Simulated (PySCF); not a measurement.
In(H)(Me)2(OH2) (C2H9InO), SMILES O.[CH3][InH][CH3] (of its parts, which are bonded in the computed structure), neutral, multiplicity 1.

Geometry optimised at B3LYP-D3(BJ)/def2-SVP. The structure was generated by enumeration; whether it is a known compound was not checked. The def2 effective core potentials stand for the cores of In; spin–orbit coupling is left out.

Computed with CAM-B3LYP/def2-TZVP run with PySCF.

Gas-phase values at a fixed geometry.

| Item | Result |
|---|---|
| total energy | -346.94114 hartree |
| highest occupied level | -8.05 eV |
| lowest empty level | 0.16 eV |
| orbital gap | 8.21 eV |
| dipole moment | 3.11 D |
| quadrupole, principal values (traceless, Buckingham form, about the centre of nuclear charge) | -9.51, -5.59, 15.10 D·Å |
| mean static polarisability | 72.4 bohr³ (10.73 Å³) |
| polarisability, principal values | 60.5, 73.3, 83.4 bohr³ |
